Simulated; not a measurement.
Results of a calculation; reference values are marked as such.
Problem. These are the eigenvalues of the occupied orbitals of an atom or ion with whole-number occupations (eV). Level of theory: Dirac Kohn-Sham, PBE, spin-unpolarised, spherical densities, point nucleus (a radial shooting solver on a logarithmic mesh with Libxc functionals).

orbital  eigenvalue
1s1/2     -95869.85
2s1/2     -17453.38
2p1/2     -16785.09
2p3/2     -14184.20
3s1/2     -4340.522
3p1/2     -4038.644
3p3/2     -3452.247
3d3/2     -2962.444
3d5/2     -2839.178
4s1/2     -1105.576
4p1/2     -973.2276
4p3/2     -826.6943
4d3/2     -612.6456
4d5/2     -585.3129
4f5/2     -306.3738
4f7/2     -299.8572
5s1/2     -292.8208
5p1/2     -245.1967
5p3/2     -214.5788
5d3/2     -145.4194
5d5/2     -141.0422

Which element is it, and in what charge state? The configuration may be excited. Open shells, if any, are shared by 2j + 1.

Solution. Z = 85, astatine, charge +8: At8+ in [Xe] 4f14 5d9. The list shows which subshells hold electrons but not how many an open one holds; the 1s level, -3523.2 hartree, gives Z - s = 83.9 by -(Z - s)^2/2, which with screening and relativity narrows Z to a few neighbours, and the depths of the outer levels then fix element, charge and occupations together.

Timing: the run behind this took 0.22 s of wall time on one thread (processor not recorded).
